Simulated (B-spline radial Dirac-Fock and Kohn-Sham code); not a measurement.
# Radiative decay of the 1s hole in Th⁵⁺

System: the Th⁵⁺ ion in the configuration [Xe] 4f14 5d10 6s2 6p5.

Level of theory: independent-particle radiative and Coulomb Auger rates from relativistic LDA hole-state orbitals, with Dirac-Fock energies; a radial atomic solver.

```csv
line,multipole,energy (eV),width (meV),share (%)
K-L1,M1,89164.8,80.9,0.0973
Kα2,E1,89949.8,24700,29.8
Kα1,E1,93342.4,40100,48.2
K-M1,M1,104451.2,25.9,0.0311
Kβ3,E1,104805.0,4530,5.44
Kβ1,E1,105589.1,8910,10.7
Kβ5'',E2,106149.7,153,0.184
Kβ5',E2,106308.3,177,0.213
Kβ2'',E1,108465.4,1120,1.35
Kβ2',E1,108669.3,2280,2.74
K-N4,E2,108924.1,44.3,0.0532
K-N5,E2,108961.8,51.3,0.0617
K-O2,E1,109408.0,263,0.317
K-O3,E1,–,533,0.641
K-P2,E1,109622.8,45.4,0.0546
K-P3,E1,109632.3,92.8,0.112
```

The listed lines hold 100.0 % of the radiative rate. A dash stands for an energy that rests on an unreliable hole state. The radiative width is 83.2 eV in the length form and 85.1 eV in the velocity form; the two differ because the transition energies are not eigenvalue differences of the potential that gave the orbitals. Kα2/Kα1 is 0.617 and Kβ/Kα is 0.282.

Values without a named source are computed, but for edge energies of neutral atoms, which are taken from tables.
